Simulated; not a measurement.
Consider the ligand exchange at a B–C bond: `B/C=C(/O)F` + `COC(O)S` → `BSC(O)OC` + `C=C(O)F`.

Computed with an electronic-structure code on PBE0-D4/def2-TZVP structures; ΔE is electronic, products minus reactants. CCSD(T)/CBS adds triple-zeta CCSD(T) − MP2 to the extrapolated MP2 energy (def2 sets, frozen cores). Functionals use def2-TZVPP. B3LYP here is the variant with VWN-RPA as its local correlation; programs differ in this. One conformer a species, not always the lowest.

`B/C=C(/O)F`:

Z-matrix (Å, degrees):
```
B
C 1 1.508
H 1 1.196 2 120.8
H 1 1.196 2 120.0 3 -180.0
C 2 1.343 1 122.9 3 -0.0
H 2 1.085 1 123.4 3 180.0
F 5 1.324 2 123.3 1 0.0
O 5 1.321 2 125.3 1 -180.0
H 8 0.965 5 109.7 2 180.0
```

`COC(O)S`:

Z-matrix (Å, degrees):
```
C
O 1 1.415
H 1 1.093 2 111.5
H 1 1.098 2 110.8 3 -121.8
H 1 1.089 2 106.5 3 119.7
C 2 1.373 1 113.3 3 65.8
S 6 1.817 2 109.6 1 170.6
O 6 1.398 2 108.5 1 -65.9
H 6 1.104 2 110.7 1 55.6
H 7 1.344 6 94.2 2 59.8
H 8 0.962 6 108.1 2 -170.6
```

`BSC(O)OC`:

Z-matrix (Å, degrees):
```
C
S 1 1.876
O 1 1.378 2 110.2
O 1 1.367 2 110.9 3 -120.8
H 1 1.096 2 105.7 3 122.0
B 2 1.751 1 103.5 3 -124.9
C 3 1.410 1 114.7 2 71.5
H 4 0.964 1 108.4 2 73.0
H 6 1.192 2 117.1 1 -178.6
H 6 1.195 2 120.5 1 1.8
H 7 1.088 3 106.7 1 174.9
H 7 1.096 3 110.9 1 55.9
H 7 1.095 3 111.4 1 -65.7
```

`C=C(O)F`:

Cartesian coordinates in Å:
```
C 0.973 0.083 0.425
C -0.198 -0.137 -0.143
O -1.236 0.701 -0.165
F -0.473 -1.278 -0.785
H 1.741 -0.672 0.377
H 1.154 1.017 0.933
H -1.961 0.285 -0.642
```

```csv
level,ΔE (kJ/mol),difference from CCSD(T)/CBS
PBE-D4,-59.4,-1.4
B3LYP-D4,-54.9,3.1
ωB97M-V,-52.5,5.5
B2PLYP,-53.0,5.0
PBE0,-54.6,3.4
HF/def2-TZVPP,-40.9,17.1
CCSD/def2-TZVPP,-53.9,4.1
CCSD(T)/def2-TZVPP,-56.9,1.1
HF/def2-QZVPP,-40.3,17.7
HF/CBS(def2),-40.2,17.8
CCSD(T)/CBS,-58.0,0
```

Largest T1 diagnostic among the species: 0.014.

The D4 term adds −3.3 kJ/mol with B3LYP and −1.9 kJ/mol with PBE0; it sums over pairs of atoms, weighted by their polarisabilities, and B3LYP, whose exchange is more repulsive, gets the larger term. In def2-TZVPP, CCSD(T) changes the Hartree–Fock value by −16.0 kJ/mol (the triples alone add −3.0 kJ/mol) and MP2 changes it by −15.0 kJ/mol.

CCSD(T)/CBS has its own doubt, a few kJ/mol and more with outer-core shells, so smaller differences from it don't rank the levels.

Wall-clock times of runs on species here (7 to 13 atoms): PBE0-D4/def2-TZVPP single point (4 runs), 1.5 to 11 s each on 2 to 4 threads, plus one NVIDIA H100 GPU for one of the runs; wB97M-V/def2-TZVPP single point (4 runs), 4.8 to 37 s each on 2 to 4 threads, plus one NVIDIA H100 GPU for one of the runs; B97M-V/def2-TZVPP single point (2 runs), 6 to 25 s each on 2 threads; PBE0-D4/def2-TZVP vibrational analysis (2 runs), 56 s to 5.3 min each on 2 threads. They ran on various AMD EPYC, Arm Neoverse and Intel Xeon processors. The hosts and some GPUs were shared with other jobs. The program was a development build.
